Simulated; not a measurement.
A set of 12 reactions (group exchange), with CCSD(T)/CBS values in kJ/mol:

```tsv
reaction	ΔE
`[BH2][GeH]([CH3])[CH3]` + `[F][GeH2][Br]` → `[CH3][GeH]([F])[Br]` + `[BH2][GeH2][CH3]`	-22.4
`NB(F)[O][GeH3]` + `C=C1CO1` → `FB[O][GeH3]` + `N/C=C1/CO1`	170.4
`P[SiH2]CCl` + `CCCl` → `CC[SiH2]P` + `ClCCl`	18.7
`CS[BH][GeH3]` + `CCSC` → `CCBSC` + `C[S][GeH3]`	-74.9
`CBO` + `FC1=CCC1` → `CC1=C(F)CC1` + `BO`	33.5
`C[SiH2][SiH](O)F` + CH₃SH → `O[SiH](F)CS` + `C[SiH3]`	-17.5
`[NH2][Ti]([NH2])([OH])[OH]` + `N=C(O)Cl` → `[NH2][Ti]([OH])([OH])[Cl]` + `N=C(N)O`	-128.6
`O[Si](O)(Cl)Cl` + `C=CC(C)(C)C` → `C=C[Si](O)(Cl)Cl` + `CC(C)(C)O`	134.2
`O[SiH2][SiH2][ZnH]` + CH₃NH₂ → `N[CH2][ZnH]` + `O[SiH2][SiH3]`	65.9
`C[CH](C)[Ge][NH2]` + `C[SiH](C)C` → `C[Si](C)(C)C` + `C[CH2][Ge][NH2]`	-46.1
`CB(Cl)CBr` + `CCCCCC` → `CCCCCCCBr` + `CBCl`	38.0
`PB1C[SiH2]1` + `[AlH2][SiH3]` → `[AlH2][SiH2]P` + `B1C[SiH2]1`	7.9
```

Calculated with an electronic-structure code (gas phase, PBE0-D4/def2-TZVP geometries, no zero-point term in ΔE). CCSD(T)/CBS is the MP2 limit (def2-TZVPP, def2-QZVPP) plus CCSD(T) − MP2 in def2-TZVPP, frozen cores. This one scheme is used for every species. DFT in def2-TZVPP. B3LYP here is the variant with VWN-RPA as its local correlation; programs differ in this. For Br, Ge, Ti outer-core shells are correlated without core-valence functions, which leaves a few kJ/mol of doubt a bond. Scalar relativity is left out up to krypton. One conformer a species, not always the lowest.

Problem. Give the mean, mean absolute and largest difference (level minus CCSD(T)/CBS, kJ/mol) for: r2SCAN-D4, B3LYP-D4, ωB97X-V, r2SCAN, B3LYP, HF/def2-TZVPP, SCS-MP2/def2-TZVPP, CCSD/def2-TZVPP, CCSD(T)/def2-TZVPP, HF/def2-QZVPP, MP2/def2-QZVPP, SCS-MP2/def2-QZVPP, HF/CBS(def2), MP2/CBS(def2). (Estimate.)

Solution. Computed: 
```tsv
level	mean	mean absolute	largest
r2SCAN-D4	-0.1	3.6	-8.2
B3LYP-D4	-0.5	3.0	-7.5
ωB97X-V	-1.2	2.9	-7.2
r2SCAN	-0.1	3.7	-8.4
B3LYP	-1.0	3.3	-11.1
HF/def2-TZVPP	-2.1	7.1	-26.0
SCS-MP2/def2-TZVPP	-1.1	3.0	-7.2
CCSD/def2-TZVPP	0.0	1.6	-3.9
CCSD(T)/def2-TZVPP	-0.1	1.2	2.3
HF/def2-QZVPP	-2.3	6.9	-26.4
MP2/def2-QZVPP	-0.8	3.1	9.8
SCS-MP2/def2-QZVPP	-1.2	2.6	-6.2
HF/CBS(def2)	-2.4	6.9	-26.5
MP2/CBS(def2)	-0.7	2.7	9.5
```

The largest T1 diagnostic in the set is 0.024, for `[NH2][Ti]([OH])([OH])[Cl]` (customary mark 0.02).

CCSD(T)/CBS is a level of theory with its own doubt, and the functionals carry their triple-zeta basis error, so these figures describe this set and don't rank the functionals.

Wall-clock times of runs on species here (5 to 23 atoms): PBE0-D4/def2-TZVPP single point (48 runs), 0.35 to 12 s each on 2 to 8 threads, plus one NVIDIA H100 GPU for 5 of the runs; wB97X-V/def2-TZVPP single point (48 runs), 0.9 to 20 s each on 2 to 8 threads, plus one NVIDIA H100 GPU for 5 of the runs; CCSD(T)/def2-QZVPP single point (4 runs), 3.9 to 37 s each on 2 to 4 threads, plus one NVIDIA H100 GPU for one of the runs; PBE0-D4/def2-TZVP vibrational analysis (38 runs), 7.5 s to 5 min each on 2 to 8 threads, plus one NVIDIA H100 GPU for 2 of the runs. They ran on various AMD EPYC, Arm Neoverse and Intel Xeon processors (where recorded). Some hosts and some GPUs were shared, and the program was a development build.
